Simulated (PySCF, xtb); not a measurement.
B(H)3(OMe2) (C2H9BO), SMILES B.COC (of its parts, which are bonded in the computed structure), neutral, multiplicity 1.

Coordinates come from a r2SCAN-D4/def2-SVP optimisation. The structure was generated by enumeration; whether it is a known compound was not checked.

These are C-PCM-ωB97X/def2-SVP (PySCF) values and carry that method's errors.

The values are the electrostatic part of the solvation free energy, E(continuum) − E(gas) at the gas-phase geometry, in a cavity of scaled van der Waals radii (PySCF's table); cavitation and dispersion terms are not included. In vacuum the orbital gap is 13.50 eV. The dipole moment in vacuum is 4.95 D.

Problem. Estimate the values in water (ε = 78.36), acetonitrile (ε = 35.69), 1-octanol (ε = 9.86). (The exact figures need the calculation; the answer reports its results.)

Solution. 
```json
[
 {"solvent": "water", "ε": "78.36", "ΔG(elec) (kcal/mol)": "-7.7", "dipole (D)": "5.96", "gap (eV)": "14.25"},
 {"solvent": "acetonitrile", "ε": "35.69", "ΔG(elec) (kcal/mol)": "-7.5", "dipole (D)": "5.95", "gap (eV)": "14.24"},
 {"solvent": "1-octanol", "ε": "9.86", "ΔG(elec) (kcal/mol)": "-6.9", "dipole (D)": "5.86", "gap (eV)": "14.20"}
]
```

For comparison, GFN2-xTB/ALPB(water) (xtb, at the GFN2-xTB geometry, all terms of that model) gives -7.9 kcal/mol.
